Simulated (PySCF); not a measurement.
Compound: pivaloyl fluoride, C5H9FO.
InChI=1S/C5H9FO/c1-5(2,3)4(6)7/h1-3H3

A linear-response calculation (PySCF, def2-SVPD basis, gas phase, vertical, core orbitals frozen in the response) gave these numbers; the functional is withheld.

Orbital energies (eV): HOMO-3 -10.54, HOMO-2 -9.98, HOMO-1 -9.94, HOMO -8.74, LUMO -0.42, LUMO+1 0.44, LUMO+2 1.44.

```
state  E (eV)       f  main configurations (H = HOMO, L = LUMO)
   S1    5.97  0.0032                                 H→L (96%)
   S2    8.11   0.010                               H→L+1 (94%)
   S3    8.11  0.0025                               H-2→L (98%)
   S4    8.22   0.044                               H-1→L (96%)
   S5    8.29  0.0045                               H-3→L (90%)
   S6    8.97  0.0011                               H-4→L (99%)
```

Triplets (Tamm–Dancoff): T1 5.33 eV, H→L (96%); T2 6.59 eV, H-5→L (79%), H-1→L (14%); T3 7.75 eV, H-3→L (86%); T4 7.98 eV, H→L+1 (54%), H-1→L (35%).

Vertical ionisation energy by ΔSCF with the same functional: 10.91 eV. Mean static polarisability: 64.2 au.

Question: Name the functional.
A. PBE
B. HF
C. PBE0
D. wB97X-D

Answer: C. PBE0 is a global hybrid with 25% exact exchange. In this run −ε(HOMO) = 8.74 eV differs from the ΔSCF value by -2.17 eV, and S1 differs from the orbital gap of 8.32 eV by -2.35 eV. The ratio −ε(HOMO)/IP is 0.80. Usual ranges for neutral molecules in this basis: 0.7 to 0.83 with PBE0, 0.5 to 0.7 with PBE, 0.89 to 0.99 with wB97X-D; Hartree–Fock can't fall below 1, since the ion's relaxation only lowers the ΔSCF value. The other options: PBE, a GGA without exact exchange; HF, time-dependent Hartree–Fock, 100% exact exchange; wB97X-D, range-separated, 22% exact exchange at short range and 100% at long range (ω = 0.2 bohr⁻¹).

Computed with TDDFT PBE0/def2-SVPD, vertical, gas phase, core orbitals frozen in the response (PySCF). Geometry: PBE0-D3(BJ)/def2-SVP; no solvent, vibrations or thermal averaging.

Time: 2.2 min (grids of density and orbitals included); peak memory 1.1 GiB. Hardware: one thread of an Arm Neoverse V1, no GPU, shared host with 32 logical CPUs at a one-minute load of 8.4.

Shape of the structure used: `[CH3:1][C:2]([CH3:3])([CH3:4])[C:5](=[O:6])[F:7]`: C1–C2–C5–O6 1°.
